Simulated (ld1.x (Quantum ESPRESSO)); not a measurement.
Configuration tests for Cf (TM)

* Element: californium (Cf)
* Generator: ld1.x (Quantum ESPRESSO) 7.5
* Type: norm-conserving Troullier–Martins (Kleinman–Bylander form)
* Functional: PBE
* Relativity: scalar-relativistic
* Frozen core: [Xe] 4f14 5d10 5f9
* Valence charge: 11
* Reference configuration: 6s2 6p6 6d1 7s1 7p1
* Partial waves: 6s (bound): rc 2.35 bohr; 6p (bound): rc 2.00 bohr; 6d (bound): rc 2.50 bohr
* Local potential: the d channel
* Core correction: none

Occupied shells without a wave of their own: 7p, 7s. They enter only through the test configuration that unscreens the potential.

Energies are relative to the spin-unpolarised reference configuration 6s2 6p6 6d1 7s1 7p1; without spin polarisation the order of configurations can differ from experiment.

Q: Give the all-electron excitation energy and the error of the potential for: 6s2 6p6 6d1 7s2 7p0; 6s2 6p6 6d1 7s1 7p0; 6s2 6p6 6d1 7s0 7p0; 6s1 6p6 6d1 7s2 7p0; 6s2 6p6 6d1 7s1.5 7p0; 6s2 6p6 6d2 7s1 7p0; 6s2 6p6 6d1.5 7s1.5 7p0.

A:

```
  valence configuration  charge  ΔE all-electron (eV)  error AE − PS (meV)
    6s2 6p6 6d1 7s2 7p0       0                -3.737                +1131
    6s2 6p6 6d1 7s1 7p0      +1                 3.629                  -48
    6s2 6p6 6d1 7s0 7p0      +2                16.839                -1954
    6s1 6p6 6d1 7s2 7p0      +1                61.839                +1321
  6s2 6p6 6d1 7s1.5 7p0    +0.5                -0.740                 +616
    6s2 6p6 6d2 7s1 7p0       0                -0.809                  -25
6s2 6p6 6d1.5 7s1.5 7p0       0                -2.284                 +546
```

These tests converged, but a pseudo level misses the all-electron one widely, so the file describes the atom poorly there or has found another state: 6s2 6p6 6d1 7s0 7p0: empty 7s by 2.3 eV; 6s2 6p6 6d2 7s1 7p0: 7s by 1.1 eV; 6s2 6p6 6d1.5 7s1.5 7p0: 7s by 1.0 eV. The 7p, 7s levels have no wave, so the channel is fitted at the deeper level alone: the likely source of the large errors.

The potential misses its own reference levels by up to 1.3 eV, so it is not fit for use.

Cost: the calculation behind this took 4 s of wall time on one thread (processor not recorded).
